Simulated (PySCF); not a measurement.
Trend along the sixth-period p block: MN molecules

PBE0 with triple-zeta basis sets in PySCF, for the lowest determinant that a PBE0 search found; no spin–orbit coupling. De refers to high-spin ground-configuration atoms. A positive dipole means M(−)N(+).

```
 M               basis  state (unpaired electrons)  Re (Å)  ωe (cm⁻¹)  De (eV)  μ (D)
Tl        x2c-TZVPPall              triplet (π ↑↑)   2.295        408     1.69  -3.15
Pb  cc-pVTZ-PP/cc-pVTZ               doublet (π ↑)   2.059        550     2.11  -3.50
Bi  cc-pVTZ-PP/cc-pVTZ      singlet (closed shell)   1.895        886     2.40  -3.88
At        x2c-TZVPPall              triplet (π ↑↑)   2.062        591     1.87  -1.97
```

The shortest bond is that of BiN (1.895 Å), the longest that of TlN (2.295 Å).

The rows differ in basis set, which adds steps of its own.

The state changes along the series, so neighbouring rows are not always alike in their bonding.

⟨S²⟩ is raised (PbN 1.00), so spin contamination touches these numbers. These are scalar-relativistic numbers at best; spin–orbit coupling would shift them, the dissociation energy most. States were picked by a PBE0 search and need not be the measured ground states.
